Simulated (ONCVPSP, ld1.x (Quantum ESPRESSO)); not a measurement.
## Pseudopotentials across the periodic table

Generated with ld1.x 7.5 (TM, RRKJ, ultrasoft, PAW), atompaw 4.2 or ONCVPSP 4.0.1. The cutoff is in Ry: for ld1.x and atompaw files where the sum of valence levels is converged to 10 mRy in a Bessel basis, for ONCV files where the hardest occupied wave has 1 mHa per electron of residual kinetic energy. The error is the largest all-electron minus pseudo excitation energy over each file’s own test configurations (ionisations up to +4, promotions, holes and added fractions of an electron), all of which were solved. The labels leave out finer settings (local radius, basis sizes, second energies), which also bear on the numbers. Spin-polarised tests are not counted. The rows are a selection from randomly drawn settings: files with unsolved tests, undetermined cutoffs or missed reference levels are left out.

A true bound ghost makes a file unfit for plane-wave use even where its test errors are small: the radial tests pick states by their node count and pass the ghost by.

```csv
element,potential,cutoff (Ry),largest error (meV),bound ghosts
O,"ONCV, PBEsol, scalar-relativistic, rc 0.80/1.60/1.35 (spd), local smoothed, core correction no, reference 2s1.75 2p4.25, qcut 9.5/10.8/6.9, projectors 2/2/2",84,+2180,none
Fe,"ONCV, PBE, fully relativistic, rc 1.50/1.35/1.55 (spd), local smoothed, core correction no, reference 3s2 3p6 3d7 4s1, qcut 6.1/12.9/8, projectors 2/2/2",69,+33,none
Ge,"ONCV, PBEsol, scalar-relativistic, rc 1.10/1.20/0.65/0.95 (spdf), local smoothed, core correction yes, reference 3s2 3p6 3d10 4s2 4p2, qcut 8.3/13.4/12.9/11.1, projectors 2/2/2/1",1084,+13,none
Se,"ONCV, PBEsol, scalar-relativistic, rc 1.15/1.80/0.65/1.60 (spdf), local d, core correction no, reference 3d10 4s2 4p3, qcut 5.9/3.6/27.5/8.1, projectors 2/1/0/2",522,-5.1,"s, p"
In,"ONCV, PBE, scalar-relativistic, rc 2.20/2.10/1.80 (spd), local smoothed, core correction no, reference 4d10 5s2 5p0.75, qcut 3/3.1/9.8, projectors 3/2/2",64,+9.2,none
Hf,"ONCV, LDA (Perdew-Zunger), scalar-relativistic, rc 1.70/2.60/2.45/2.65 (spdf), local smoothed, core correction yes, reference 5s2 5p6 5d2 6s1 6p1, qcut 6.3/5.4/6.4/4.9, projectors 2/2/2/2",32,-4.1,none
Au,"PAW, LDA (PZ), scalar-relativistic, rc 2.50/2.15/2.50 (spd), local smoothed, core correction yes, reference 5p6 5d10 6s0 6p1",21,+12,none
Np,"ONCV, PBEsol, scalar-relativistic, rc 2.35/2.35/3.20/1.55 (spdf), local smoothed, core correction yes, reference 5f4 6s2 6p6 6d1 7s1, qcut 4.4/4.6/6/11.9, projectors 3/2/2/1",99,-19,none
```

Q: Fill in the row for Al: ONCV, LDA (Perdew-Wang 92), scalar-relativistic, rc 2.10/1.85/2.15 (spd), local smoothed, core correction yes, reference 3s1.5 3p1.5, qcut 2.4/4.8/4.5, projectors 1/1/2.

A: cutoff 37 Ry, largest error +19 meV, bound ghosts: none.

Run times: 9 timed runs behind this took 2.2 to 9.4 s of wall time each (median 4.6 s), on one thread (processor not recorded).
